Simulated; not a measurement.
Re49+, 26 electrons, occupied as [Ar] 3d8.

Method: scalar-relativistic Kohn-Sham, BLYP, spin-polarised, spherical densities, finite nucleus; open shells are filled with parallel spins first (spin-orbit coupling, left out, can overturn this in heavy ions); Fermi nuclear charge, rms radius 5.3698 fm; computed with a radial shooting solver on a logarithmic mesh with Libxc functionals.

Energy parts (hartree):
| part | energy |
|---|---|
| total | -14798.7940 |
| kinetic | 16516.9614 |
| electron-nucleus | -33584.0335 |
| Hartree | 2497.1291 |
| exchange-correlation | -228.8510 |

Orbitals (lengths in bohr, moments of r in powers of bohr; <r^-3> diverges for s and p1/2; r(max) is where P^2 peaks):
orbital	occ.	eigenvalue (hartree)	r(max)	<r>	<1/r>	<r^-3>
1s up	1	-2735.334	0.01124	0.01804	88.73	-
1s down	1	-2735.330	0.01124	0.01804	88.73	-
2s up	1	-556.8969	0.06443	0.07599	20.83	-
2s down	1	-556.5769	0.06441	0.07596	20.84	-
2p up	3	-499.2144	0.05292	0.06808	18.81	20940
2p down	3	-498.9579	0.05290	0.06804	18.82	20960
3s up	1	-198.6541	0.1789	0.1916	7.967	-
3s down	1	-198.2916	0.1790	0.1918	7.957	-
3p up	3	-181.5341	0.1765	0.1905	7.371	5071
3p down	3	-181.1695	0.1765	0.1907	7.362	5056
3d up	5	-163.4920	0.1423	0.1707	6.965	656.1
3d down	3	-163.0407	0.1425	0.1709	6.959	655.0
4s up	0	-99.88814	0.3728	0.3765	3.974	-
4s down	0	-99.74924	0.3732	0.3769	3.968	-
4p up	0	-93.28463	0.3812	0.3845	3.730	1777
4p down	0	-93.14986	0.3816	0.3850	3.725	1771

The highest occupied level is 3d down at -4436.6 eV. The density falls to 0.001 e/bohr^3 at r = 0.63 bohr. Summed over all electrons, <r^2> = 0.6550 bohr^2, which gives a Langevin (diamagnetic) susceptibility term of -0.519 x 10^-6 cm^3/mol. Spin moment in Bohr magnetons: 2. The electron density at the nucleus is 1.642e+06 e/bohr^3 (large components only). For comparison, the ionisation energy in NIST's Atomic Spectra Database is 4468 eV (theoretical). In exact Kohn-Sham theory the highest level is minus the ionisation energy, but local and semilocal functionals leave it too shallow, through self-interaction and a potential that decays too fast; potentials with the right tail come closer. The spin density at the nucleus is -34.66 e/bohr^3 (1s -5.26, 2s -85.65, 3s 56.25).

The calculation behind this took 0.13 s of wall time on one thread (processor not recorded).
